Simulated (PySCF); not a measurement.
Computed spin Hamiltonian

Species: C7H9O (doublet state).
SMILES with atom numbers: `[OH:1][C@@H:2]1[CH2:3][C:4]2[CH2:5][CH:6]=[CH:7][C@H:8]12` (hydrogens: H9 on O1; H10 on C2; H11, H12 on C3; H13, H14 on C5; H15 on C6; H16 on C7; H17 on C8)

Cartesian coordinates in Å at the GFN2-xTB level; atoms count from 1:
```
atom  x, y, z in Å
O1     2.074    0.522   -0.544
C2     1.518   -0.357    0.382
C3     0.679   -1.521   -0.210
C4    -0.541   -0.890    0.402
C5    -1.637   -0.230   -0.372
C6    -1.391    1.235   -0.110
C7    -0.370    1.447    0.712
C8     0.253    0.159    1.150
H9     1.360    0.909   -1.067
H10    2.340   -0.669    1.029
H11    0.948   -2.492    0.204
H12    0.684   -1.593   -1.300
H13   -1.612   -0.476   -1.439
H14   -2.632   -0.514   -0.006
H15   -2.019    1.992   -0.547
H16   -0.015    2.404    1.054
H17    0.354    0.086    2.233
```

The hyperfine couplings belong to this conformer and change with its torsions.

The calculation used UKS B3LYP, pcH-1 on C H O, non-relativistic, mean-field spin-orbit, GIAO in PySCF. Geometry: GFN2-xTB, one conformer, isolated molecule. A GFN2-xTB geometry isn't a minimum of the functional, and hyperfine couplings can be far from their values at a DFT geometry. No stability test was run, so a lower SCF solution isn't excluded.

- g1, g2, g3: 2.00203, 2.00274, 2.00291
- g_iso: 2.00256
- Form of g: rhombic: the two nearest values differ by 19 % of g3 − g1
- ⟨S²⟩: 0.7534 (exact 0.7500)
- HOMO–LUMO gap, α and β orbitals: 5.39, 5.30 eV
- Basis functions: 290

Hyperfine couplings atom by atom, in MHz; T1 to T3 are the principal values of the dipolar part:

```
atom  isotope  a_iso     T1     T2     T3  Mulliken spin population
  O1      17O   -0.3   -1.6    0.7    0.8                      0.00
  C2      13C   58.1   -4.0   -2.8    6.8                      0.03
  C3      13C  -12.8   -4.9   -1.8    6.7                     -0.05
  C4      13C  222.5  -76.1  -74.6  150.7                      0.94
  C5      13C  -10.6   -3.0   -0.8    3.8                     -0.06
  C6      13C   27.7   -2.6   -1.7    4.3                      0.02
  C7      13C   18.2   -2.5   -1.1    3.7                      0.01
  C8      13C  -12.8   -4.1   -1.8    5.8                     -0.04
  H9       1H    1.6   -2.5   -2.0    4.5                      0.00
 H10       1H   20.5   -2.9   -1.8    4.6                      0.01
 H11       1H   77.9   -5.9   -5.0   10.9                      0.03
 H12       1H   35.1   -5.0   -2.6    7.5                      0.02
 H13       1H   29.1   -4.4   -3.5    7.9                      0.02
 H14       1H  100.1   -5.9   -4.8   10.7                      0.04
 H15       1H    2.9   -2.3   -1.4    3.7                      0.00
 H16       1H    2.3   -2.2   -1.3    3.4                      0.00
 H17       1H   63.3   -5.4   -4.6   10.0                      0.03
```

The largest Mulliken spin populations are on C4 (+0.94) and C5 (-0.06). No atom but C4 exceeds +0.15. The angles at C4 add up to 328.0°, so it is pyramidal.

Under fast tumbling the dipolar parts average out, and these isotropic splittings remain (the largest six): 1 × 1H (H14, I = 1/2, 2 lines) with 3.57 mT, 1 × 1H (H11, I = 1/2, 2 lines) with 2.78 mT, 1 × 1H (H17, I = 1/2, 2 lines) with 2.26 mT, 1 × 1H (H12, I = 1/2, 2 lines) with 1.25 mT, 1 × 1H (H13, I = 1/2, 2 lines) with 1.04 mT and 1 × 1H (H10, I = 1/2, 2 lines) with 0.73 mT.

The 13C coupling of C4 (222.5 MHz) shows only in satellite lines or after enrichment, since that isotope makes up about 1.07 % of natural carbon.

The PySCF run behind this (17 atoms in its input) took 2.1 min (wall time) on one thread of AMD EPYC, with a peak memory of 0.96 GiB. The host was shared with other jobs, which can slow a run.
